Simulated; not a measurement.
Consider the formal exchange of groups at the Si–B bond: `B[SiH](F)CC` + SiH₄ → `CC[SiH](F)[SiH3]` + BH₃.

Computed with an electronic-structure code on PBE0-D4/def2-TZVP structures; ΔE is electronic, products minus reactants. CBS: MP2 limit from def2 TZ/QZ plus the TZ coupled-cluster correction, frozen cores. This one scheme is used for every species. DFT in def2-TZVPP. B3LYP here is the variant with VWN-RPA as its local correlation; programs differ in this. One conformer a species, not always the lowest.

Q: Is it downhill or uphill in electronic energy at CCSD(T)/CBS, and by how much? (An estimate is asked.)

A: The calculation gave: Downhill: ΔE = -14.0 kJ/mol.

Q: What do these levels give: r2SCAN-D4, B3LYP-D4, B2PLYP, r2SCAN, PBE0, HF/def2-TZVPP, MP2/def2-TZVPP, SCS-MP2/def2-TZVPP, CCSD/def2-TZVPP, CCSD(T)/def2-TZVPP, MP2/def2-QZVPP, HF/CBS(def2)? (An estimate is asked.)

A: The calculation gave: r2SCAN-D4 -13.7, B3LYP-D4 -14.6, B2PLYP -12.3, r2SCAN -13.0, PBE0 -14.1, HF/def2-TZVPP -10.3, MP2/def2-TZVPP -14.4, SCS-MP2/def2-TZVPP -12.7, CCSD/def2-TZVPP -11.6, CCSD(T)/def2-TZVPP -12.6, MP2/def2-QZVPP -15.3, HF/CBS(def2) -10.3 kJ/mol.

Largest T1 diagnostic among the species: 0.011.

The D4 term adds −3.8 kJ/mol with B3LYP and −2.3 kJ/mol with PBE0; it sums over pairs of atoms, weighted by their polarisabilities, and B3LYP, whose exchange is more repulsive, gets the larger term.

Wall-clock times of runs on species here (4 to 14 atoms): PBE0-D4/def2-TZVPP single point (4 runs), 0.45 to 4.7 s each; CCSD(T)/def2-TZVPP single point (4 runs), 0.85 s to 8 min each. They ran on 2 to 4 threads of Arm Neoverse V2 or Intel Xeon Platinum 8175M (where recorded). Some hosts were shared with other jobs. The program was a development build.
